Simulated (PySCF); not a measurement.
Here is a job for PySCF.
```python
from pyscf import gto, scf, dft

mol = gto.M(
    atom='''
C     2.22446252    0.22105970    0.82111392
C     1.36930990   -0.37205496    0.00972053
C     0.51002940    0.34955056   -0.97922002
C    -0.97181717    0.32474507   -0.64096070
C    -1.44120175    0.34647198    0.78097795
C    -1.63900214   -0.88218363   -0.05570147
H     2.35872733    1.29086433    0.81836299
H     2.82949075   -0.33202412    1.51977888
H     1.26068583   -1.44831949    0.03249446
H     0.83028146    1.39324393   -1.04198807
H     0.64610878   -0.10509548   -1.96645292
H    -1.56023779    0.89545165   -1.35137059
H    -2.30388933    0.94408625    1.03399158
H    -0.69197332    0.31038264    1.55726756
H    -1.04140152   -1.75115804    0.16869325
H    -2.63847690   -1.12296410   -0.38635851
''',
    basis='sto-3g',
    verbose=4,
    max_memory=1800,
)

mf = dft.RKS(mol)
mf.xc = 'b3lyp'
mf = mf.density_fit(auxbasis='def2-universal-jkfit')
mf.kernel()
```

Question: Give the HOMO-LUMO gap at the level DF-B3LYP/STO-3G (PySCF).

Answer: 8.90 eV

Question: Give the Mulliken (on the basis functions themselves) charges in atom order at the level DF-B3LYP/STO-3G.

Answer: C1 -0.17, C2 -0.07, C3 -0.14, C4 -0.08, C5 -0.17, C6 -0.17, H7 0.08, H8 0.08, H9 0.08, H10 0.08, H11 0.08, H12 0.08, H13 0.08, H14 0.09, H15 0.08, H16 0.08

Question: Predict the total energy from DF-B3LYP/STO-3G.

Answer: -231.760306 Ha
